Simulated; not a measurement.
Species: Sg II. Configuration: [Rn] 5f14 6d3 7s2. All-electron calculation, Dirac Kohn-Sham, PBEsol, spin-unpolarised, spherical densities, point nucleus; open shells are shared between the two j in proportion to 2j + 1. Program: a radial shooting solver on a logarithmic mesh with Libxc functionals.

Normalised radial functions P(r) = r R(r) (large component), r in bohr:

r	5f7/2	6d5/2
0.0004731	0.0000	0.0000
0.0007584	0.0000	0.0000
0.001206	0.0000	0.0000
0.001934	0.0000	0.0001
0.003076	0.0000	0.0002
0.004931	0.0000	0.0008
0.007842	0.0001	0.0027
0.01257	0.0007	0.0089
0.02016	0.0039	0.0268
0.03206	0.0180	0.0680
0.05139	0.0736	0.1340
0.08174	0.2318	0.1554
0.131	0.5176	-0.0024
0.2084	0.6233	-0.2158
0.3341	0.0078	-0.0042
0.5357	-0.9635	0.3327
0.8519	-1.1034	-0.0597
1.366	-0.5624	-0.6477
2.172	-0.1504	-0.6847
3.482	-0.0177	-0.3526
5.539	-0.0006	-0.0835
8.879	0.0000	-0.0060

5f7/2: eigenvalue -36.663 eV, 1 radial node at r = 0.335 bohr, <r> = 0.877 bohr, 90 % of the charge inside 1.36 bohr. 6d5/2: eigenvalue -11.260 eV, 3 radial nodes at r = 0.130, 0.336, 0.817 bohr, <r> = 2.23 bohr, 90 % of the charge inside 3.42 bohr.

Cost: the calculation behind this took 0.23 s on one thread (processor not recorded).
